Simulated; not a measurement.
Results of a calculation; reference values are marked as such.
The ruthenium ion Ru2+, configuration [Ar] 3d10 4s2 4p5.75 4d6 5p0.25 (fractional occupations, a model configuration). Code: a radial shooting solver on a logarithmic mesh with Libxc functionals. Model: Dirac Kohn-Sham, BLYP, spin-unpolarised, spherical densities, point nucleus; open shells fill j = l - 1/2 first.

Normalised radial functions P(r) = r R(r) (large component), r in bohr:

```
   r/bohr * 4s1/2, o 4p3/2, + 4d5/2 (the largest magnitude, 1.1, reaches the edge; | marks zero, & curves that meet)
 0.002366                             & *
 0.003155                             &  *
 0.004208                             &  *
 0.005613                             &   *
 0.007546                             &    *
  0.01006                             +o   *
  0.01342                             +o    *
   0.0179                             + o   *
  0.02407                             +  o *
  0.03211                             +  * o
  0.04282                             *+     o
  0.05711                        *    |+      o
  0.07679                    *        |  +     o
   0.1024                   *         |   +   o
   0.1366                       *     |  o   +
   0.1822                        o    |  *     +
   0.2449                 o           |         +  *
   0.3267               o             |        +     *
   0.4357                       o     |  +  *
   0.5812                 *     +     |        o
   0.7814   *          +              |                      o
    1.042  *     +                    |                         o
     1.39         +  *                |                   o
    1.854             +        *      |         o
    2.492                   +       * |   o
    3.324                         +   *o
    4.434                            +&
    5.914                             &
    7.951                             &
     10.6                             &
```

4s1/2: eigenvalue -98.031 eV, 3 radial nodes at r = 0.0422, 0.170, 0.480 bohr, <r> = 1.01 bohr, 90 % of the charge inside 1.47 bohr. 4p3/2: eigenvalue -66.748 eV, 2 radial nodes at r = 0.153, 0.492 bohr, <r> = 1.13 bohr, 90 % of the charge inside 1.67 bohr. 4d5/2: eigenvalue -25.152 eV, 1 radial node at r = 0.484 bohr, <r> = 1.52 bohr, 90 % of the charge inside 2.39 bohr.

The calculation behind this took 0.11 s (wall time) on one thread of AMD EPYC 7R43. The host was shared, so the time is rough.
